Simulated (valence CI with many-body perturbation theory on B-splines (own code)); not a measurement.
## Questions on Ra⁵⁶⁺

Level of theory: relativistic CI+MBPT: four valence electrons over a frozen Dirac-Fock core [Ar] 3d10, radial functions for each j: 9 s, 9 p, 8 d, 6 f, 3 g, 1 h, with the one-electron correlation potential Σ1, the two-electron term Σ2, the three-electron term Σ3, Breit, model QED; selected CI, second order for the rest, scaled by the run's own slope (own B-spline code, finite nucleus).

The last digits are not significant, and no measured levels were compared; by estimate large intervals hold to a few tenths of a per cent, small ones and those within an open d or f shell to about a per cent.

Levels are named by their leading jj configuration (3d3/2^4 stands for four electrons in 3d with j = 3/2), which in mixed levels can hold well under half, so a name can repeat and another be missing.

Rates and lifetimes use the calculated energies. Strong lines usually hold to 10 to 20 %, long lifetimes can be off by a factor of two.

**Question.** What is the ground level?

**Answer.** (4s^2 4p1/2^2) J=0, composition 68 % 4s2.4p2 3P + 31 % 4s2.4p2 1S.

**Question.** Name the longest-lived excited levels whose lifetime is computed, and their main decay.

**Answer.** (4s^2 4p1/2 4p3/2) J=2 at 244.25 eV lives 167 ns, mostly by E2 to (4s^2 4p1/2^2) J=0; (4s^2 4p1/2 4p3/2) J=1 at 238.80 eV lives 11.9 ns, mostly by M1 to (4s^2 4p1/2^2) J=0; (4s^2 4p3/2 4d5/2) J=4 at 739.14 eV lives 7.67 ns, mostly by M1 to (4s^2 4p1/2 4d5/2) J=3.

**Question.** What is the ionisation energy?

**Answer.** 3684.5 eV; NIST lists 3682 ± 5 eV (theoretical).

**Question.** What are the static dipole polarisabilities of the lowest levels?

**Answer.** (4s^2 4p1/2^2) J=0 0.0105 bohr³, of which the core gives 0.000871.

**Question.** Where does the other parity begin?

**Answer.** At (4s 4p1/2^2 4p3/2) J=2, 373.45 eV.

Timing: the calculation behind this took 42 s of wall time on one thread of Intel Xeon Platinum 8559C (Emerald Rapids). The host was shared with other jobs, which can slow a run.
